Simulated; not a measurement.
`B[Si](C)(O)F` + `OC(O)F` → `COC(O)F` + `B[SiH](O)F`  (substitution at a C–Si bond)

Program: an electronic-structure code. Geometries: PBE0-D4/def2-TZVP. ΔE: electronic, gas phase. CCSD(T)/CBS is the MP2 limit (def2-TZVPP, def2-QZVPP) plus CCSD(T) − MP2 in def2-TZVPP, frozen cores. One conformer a species, not always the lowest.

```json
{"species": "`B[Si](C)(O)F`", "CCSD(T)/CBS(def2) energy (Eh)": "-530.60219"}
{"species": "`OC(O)F`", "CCSD(T)/CBS(def2) energy (Eh)": "-289.99766"}
{"species": "`COC(O)F`", "CCSD(T)/CBS(def2) energy (Eh)": "-329.24180"}
{"species": "`B[SiH](O)F`", "CCSD(T)/CBS(def2) energy (Eh)": "-491.32150"}
```

(1) Work out ΔE.

Largest T1 diagnostic among the species: 0.012.

Results:

(1) ΔE = (-329.24180) + (-491.32150) − (-530.60219) − (-289.99766) = 0.03655 Eh = +96.0 kJ/mol.

Leaving LDA and LC-ωPBE aside and taking each functional with its dispersion term where it has one, the values, not all of them listed here, spread over 11.3 kJ/mol, from BLYP-D4 to r2SCAN0-D4. From PBE to PBE0 (25 % exact exchange), in def2-TZVPP and without D4, ΔE moves by +3.8 kJ/mol. In def2-TZVPP, CCSD(T) changes the Hartree–Fock value by +9.6 kJ/mol (the triples alone add +0.0 kJ/mol) and MP2 changes it by +15.0 kJ/mol.

Wall-clock times of runs on species here (7 to 11 atoms): BLYP-D4/def2-TZVPP single point (4 runs), 1.6 to 2.4 s each; CCSD(T)/def2-TZVPP single point (4 runs), 44 s to 2.6 min each. They ran on 2 to 4 threads of Arm Neoverse V1. The hosts were shared, so the times are rough. The program was a development build.
